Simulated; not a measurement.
The gradient vanishes at this geometry of [WF4(OH)]+ (point group C1).

```xyz
7

W     -0.2918    -0.5350    -0.0864
F      1.4520    -0.9800    -0.1448
F     -0.6259     0.1879     1.5494
F     -1.4787     0.1246    -1.2567
F     -0.8738    -2.2452    -0.1823
O      0.4776     1.5787    -0.1255
H      1.3407     1.8690     0.2461
```
Charge +1, spin multiplicity 3.

Q: Minimum or saddle, according to PBE0/def2-TZVP with def2 ECPs, unrestricted as run?

A: Minimum. Harmonic wavenumbers (cm⁻¹): 86, 109, 168, 180, 186, 222, 228, 249, 335, 584, 750, 768, 780, 798, 3628. At this level the state lies 311.2 kJ/mol above the end found at multiplicity 1. At this point <S²> = 2.01. Spin–orbit coupling is left out, which matters for heavy atoms.
